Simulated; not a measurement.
Results of a calculation; reference values are marked as such.
Kinetic energies: the exact non-interacting value of the Kohn-Sham orbitals and orbital-free approximations, as 100 (|E| - |E exact|)/|E exact|, negative where the magnitude is too small. Species: Am2+ [Rn] 5f7; Ar16+ [He]; Rb4+ [Ar] 3d10 4s2 4p3. Level of theory: non-relativistic Kohn-Sham, exchange-only PBE, spin-polarised, spherical densities, point nucleus (a radial shooting solver on a logarithmic mesh with Libxc functionals). Every spin shell is full or empty, so the densities are truly spherical. Functionals are evaluated on that one density, not self-consistently.

| functional | Am2+ | Ar16+ | Rb4+ |
|---|---|---|---|
| exact (hartree) | 27693.8 | 312.639 | 2933.58 |
| Thomas-Fermi | -4.35 | -8.45 | -5.83 |
| von Weizsacker | -66.59 | 0.00 | -53.95 |
| TF + vW | +29.06 | +91.55 | +40.22 |
| TF + vW/9 | -0.64 | +2.67 | -0.71 |
| APBEK | +0.06 | +2.02 | +0.12 |
| revAPBEK | +0.19 | +2.91 | +0.33 |
| Perdew 92 | -0.63 | +2.69 | -0.70 |
| Thakkar | -0.81 | +2.37 | -0.48 |
| LKT | +14.93 | +62.48 | +21.64 |
| PG1 | +11.62 | +55.14 | +17.10 |
| DePristo-Kress | -0.19 | +2.83 | -0.08 |
| Ernzerhof | -0.45 | +6.57 | -0.37 |

Run times: 3 timed runs behind this needed 0.09 to 0.46 s of wall time each, on one thread (processor not recorded).
